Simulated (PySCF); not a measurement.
C3H7BO3, SMILES COB1COCO1. Atoms are numbered in the order given.

```xyz
14

C     -2.6527     0.0081     0.2146
O     -1.5328     0.7168    -0.2402
B     -0.2765     0.2600    -0.1006
C      0.3139    -1.0635     0.5529
O      1.6609    -1.0091     0.1037
C      1.9683     0.3172    -0.1888
O      0.7849     0.9863    -0.5531
H     -3.1442     0.5664     1.0272
H     -2.3950    -0.9971     0.5884
H     -3.3749    -0.1032    -0.6089
H      0.2529    -1.0567     1.6622
H     -0.1349    -2.0102     0.2126
H      2.4086     0.8374     0.6885
H      2.6885     0.3412    -1.0225
```

Geometry optimised at PBE0-D3(BJ)/def2-SVP. The structure was generated by enumeration, and PubChem lists no compound with its InChIKey, so it may never have been made. The values are those of a single conformer.

Calculation: ωB97X/def2-TZVP (PySCF).

ESP charges are fitted to the potential on shells at 1.4 to 2.0 van der Waals radii. Atomic charges (e):

| atom | Löwdin | Mulliken | IAO | ESP fit | meta-Löwdin |
|---|---|---|---|---|---|
| C1 | -0.30 | -0.16 | -0.18 | -0.22 | -0.10 |
| O2 | 0.36 | -0.28 | -0.39 | -0.37 | ___ |
| B3 | -0.86 | 0.33 | 0.51 | 0.65 | 0.44 |
| C4 | -0.26 | -0.18 | -0.24 | 0.15 | ___ |
| O5 | 0.18 | -0.32 | -0.41 | -0.48 | -0.40 |
| C6 | -0.34 | 0.16 | 0.17 | 0.27 | ___ |
| O7 | 0.36 | -0.31 | -0.43 | -0.51 | -0.40 |
| H8 | 0.11 | 0.12 | 0.15 | 0.13 | 0.12 |
| H9 | 0.11 | 0.09 | 0.12 | 0.05 | 0.10 |
| H10 | 0.11 | 0.13 | 0.15 | 0.15 | 0.12 |
| H11 | 0.14 | 0.11 | 0.13 | 0.00 | ___ |
| H12 | 0.14 | 0.12 | 0.15 | 0.04 | ___ |
| H13 | 0.11 | 0.08 | 0.11 | 0.05 | ___ |
| H14 | 0.12 | 0.10 | 0.15 | 0.09 | ___ |

**Question.** What belongs in the gaps? (The exact figures need the calculation; the answer reports its results.)

**Answer.** 
- O2, meta-Löwdin: -0.37
- C4, meta-Löwdin: -0.15
- C6, meta-Löwdin: 0.21
- H11, meta-Löwdin: 0.10
- H12, meta-Löwdin: 0.12
- H13, meta-Löwdin: 0.09
- H14, meta-Löwdin: 0.12

Computed Mayer and Wiberg (Löwdin basis) orders of the bonds:
```json
[
 {"bond": "C1–O2", "Mayer": "0.89", "Wiberg": "1.42"},
 {"bond": "O2–B3", "Mayer": "1.29", "Wiberg": "1.87"},
 {"bond": "B3–C4", "Mayer": "1.01", "Wiberg": "1.15"},
 {"bond": "C4–O5", "Mayer": "0.95", "Wiberg": "1.40"},
 {"bond": "O5–C6", "Mayer": "1.03", "Wiberg": "1.52"},
 {"bond": "B3–O7", "Mayer": "1.25", "Wiberg": "1.78"},
 {"bond": "C6–O7", "Mayer": "0.97", "Wiberg": "1.38"},
 {"bond": "C1–H8", "Mayer": "0.98", "Wiberg": "0.94"},
 {"bond": "C1–H9", "Mayer": "0.98", "Wiberg": "0.91"},
 {"bond": "C1–H10", "Mayer": "0.98", "Wiberg": "0.94"},
 {"bond": "C4–H11", "Mayer": "0.94", "Wiberg": "0.84"},
 {"bond": "C4–H12", "Mayer": "0.96", "Wiberg": "0.85"},
 {"bond": "C6–H13", "Mayer": "0.96", "Wiberg": "0.90"},
 {"bond": "C6–H14", "Mayer": "0.97", "Wiberg": "0.90"}
]
```
